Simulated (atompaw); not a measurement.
**osmium (Os): PAW (atompaw) pseudisation with LDA (PW92), scalar-relativistic reference atom.**

Input for atompaw 4.2.0.5:

```
Os 76
LDA-PW scalarrelativistic loggrid 2001 logderivrange -9 5 351
6 6 5 4 0 0
6 0 1
6 1 0
5 2 6
0 0 0
c
c
c
c
v
v
c
c
c
v
v
c
c
v
c
2
1.75 1.65 1.20 1.00
n
n
y
-0.6
n
custom rrkj vanderbiltortho sinc
bessel
1.60
1.75
1.40
1.70
1.75
1.75
PWSCFOUT
UPFDX 0.0125d0 UPFXMIN -7.d0 UPFZMESH 76.d0
END
```

Command:

```bash
atompaw < Os.input > Os.log
```

Resulting log (summary file):

```
Completed calculations for Os (AE)

 Exchange-correlation type: LDA, Perdew-Wang correlation

 Radial integration grid is logarithmic
 r0 =   9.0108695E-05 h =   6.8482608E-03   n =      2001 rmax =   8.0000000E+01

 Scalar relativistic calculation

 AEatom converged in  41 iterations
   nz     =  76.00
   delta  =       6.657245801871E-16

 All Electron Orbital energies:
  n  l      occupancy      energy
  1  0      2.0000000E+00 -5.4262572E+03
  2  0      2.0000000E+00 -9.4561489E+02
  3  0      2.0000000E+00 -2.2048313E+02
  4  0      2.0000000E+00 -4.6949996E+01
  5  0      2.0000000E+00 -7.3465486E+00
  6  0      1.0000000E+00 -9.8983013E-01
  2  1      6.0000000E+00 -8.2373600E+02
  3  1      6.0000000E+00 -1.8470494E+02
  4  1      6.0000000E+00 -3.5211388E+01
  5  1      6.0000000E+00 -4.3503062E+00
  6  1      0.0000000E+00 -5.3659789E-01
  3  2      1.0000000E+01 -1.4468261E+02
  4  2      1.0000000E+01 -2.0640630E+01
  5  2      6.0000000E+00 -1.0585165E+00
  4  3      1.4000000E+01 -4.4395981E+00

 Total energy
   Total                    :   -34487.30933261028986

 ---
 Completed calculations for Os (SC)

 Exchange-correlation type: LDA, Perdew-Wang correlation

 Radial integration grid is logarithmic
 r0 =   9.0108695E-05 h =   6.8482608E-03   n =      2001 rmax =   8.0000000E+01

 Scalar relativistic calculation

 SCatom converged in   1 iterations
   nz     =  76.00
   delta  =       2.340321830261E-17

 Valence Electron Orbital energies:
  n  l      occupancy      energy
   5  0      2.0000000E+00 -7.3465486E+00
   6  0      1.0000000E+00 -9.8983013E-01
   5  1      6.0000000E+00 -4.3503062E+00
   6  1      0.0000000E+00 -5.3659789E-01
   5  2      6.0000000E+00 -1.0585165E+00

 Total energy
   Total                    :   -34487.30933261643077
   Valence                  :     -812.24417904363133

 PAW parameters:
       lmax =            2
         rc =    1.7518051721694139
        irc =         1443
   rc_shape =    1.6584074923034959
    rc_vloc =    1.2019784528525217
    rc_core =    1.0059169543171413
   Vloc: truncated form - Vps(r)=A.sin(qr)/r for r<rc
   Projector type: RRKJ pseudization + Vanderbilt ortho.
   Sinc^2 compensation charge shape zeroed at   1.6584E+00

 Number of basis functions     6
 No.   n  nodes  l      Energy         Cp coeff         Occ
  1    5    4    0   -0.7346549E+01 -0.2814221E+01  0.2000000E+01
  2    6    5    0   -0.9898301E+00 -0.4801256E+01  0.1000000E+01
  3    5    3    1   -0.4350306E+01 -0.3725087E+01  0.6000000E+01
  4    6    4    1   -0.5365979E+00 -0.1622198E+02  0.0000000E+00
  5    5    2    2   -0.1058517E+01  0.8230428E+03  0.6000000E+01
  6  999    3    2   -0.6000000E+00  0.2986797E+03  0.0000000E+00

 Eigenvalues of overlap operator (in the basis of projectors):
    1        5.20547469E-02
    2        2.78565484E-01
    3        8.36286154E-01
    4        1.19865047E+01
    5        3.26482250E+01
    6        1.88598444E+03

 Orbital leakage outside PAW augmentation regions
   orb  is_core?  %out_of_sphere
   1 0    T           0.00
   2 0    T           0.00
   3 0    T           0.00
   4 0    T           0.00
   5 0    F           2.63
   6 0    F          89.17
   2 1    T           0.00
   3 1    T           0.00
   4 1    T           0.00
   5 1    F           8.57
   6 1    F          95.82
   3 2    T           0.00
   4 2    T           0.00
   5 2    F          42.61
   4 3    T           0.25

 Summary of PAW energies
   Total valence energy     :   -812.24633671897652
   Smooth energy            :     36.08490868348309
   One center               :   -848.33124540245956
   Smooth kinetic           :     73.71382087506881
   Vloc energy              :    -14.75304738214473
   Smooth exch-corr         :    -50.00882618812523
   One-center xc            :   -606.23523869854455
```

The run took about 18 s on one core of a shared server CPU.
